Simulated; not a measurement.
Harmonic frequencies (cm⁻¹) at PBE0-D4/def2-TZVP from the program: 165, 177, 208, 214, 226, 269, 353, 441, 510, 524, 590, 614, 632, 672, 706, 721, 736, 997, 1024, 1195, 1425, 1432, 1544, 3043, 3136, 3146, 3574, 3618, 3621, 3677.

Each molecule was computed in one conformer, which needn't be the lowest.

(1) Which molecule is it?
A. `[CH3][Mo](=[NH])(=[NH])[Cl]`
B. `[OH][Mo]([OH])([OH])(=[S])[Cl]`
C. `[CH3][Mo](=[NH])(=[NH])[NH2]`
D. `[NH]=[Mo](=[NH])([NH2])[OH]`

Results:

(1) C.

Wall-clock times of runs on species here: PBE0-D4/def2-TZVP vibrational analysis (4 runs), 87 s to 4.2 min each. They ran on 4 threads of various Arm Neoverse and Intel Xeon processors. Shared hosts; development build.
